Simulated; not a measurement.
Reactions of `O[SiH2]S[SiH3]`.

Calculated with an electronic-structure code (gas phase, PBE0-D4/def2-TZVP geometries, no zero-point term in ΔE). CCSD(T)/CBS adds triple-zeta CCSD(T) − MP2 to the extrapolated MP2 energy (def2 sets, frozen cores). This one scheme is used for every species. Double bonds are as drawn, so ΔE can hold a change between cis and trans. DFT in def2-TZVPP. B3LYP here is the variant with VWN-RPA as its local correlation; programs differ in this. For Br, Se outer-core shells are correlated without core-valence functions, which leaves a few kJ/mol of doubt a bond. Scalar relativity is left out up to krypton. One conformer a species, not always the lowest.

```csv
reaction,ωB97X-V (eV),B3LYP-D4 (eV),CCSD(T)/CBS(def2) (eV)
`O[SiH2]S[SiH3]` + `C/C=C(\F)[SiH3]` → `F[SiH2]S[SiH3]` + `C/C=C(\O)[SiH3]`,-0.41,-0.41,-0.45
`O[SiH2]S[SiH3]` + `C[SiH](N)O` → `C[SiH](N)O[SiH3]` + `O[SiH2]S`,-0.47,-0.51,-0.46
`O[SiH2]S[SiH3]` + `O[SiH](Br)O[SiH3]` → `[SiH3]O[SiH](Br)O[SiH3]` + `O[SiH2]S`,-0.45,-0.49,-0.45
`O[SiH2]S[SiH3]` + `NC(Cl)=[Se]` → `[SiH3]NC(Cl)=[Se]` + `O[SiH2]S`,0.17,0.15,0.14
```

Largest T1 diagnostic: 0.016, for `NC(Cl)=[Se]`.

Wall-clock times of runs on species here: PBE0-D4/def2-TZVP vibrational analysis (7 runs), 84 s to 8.5 min each. They ran on 2 to 4 threads of AMD EPYC 7571 or AMD EPYC 7B13 (where recorded). Some shared hosts; development build.
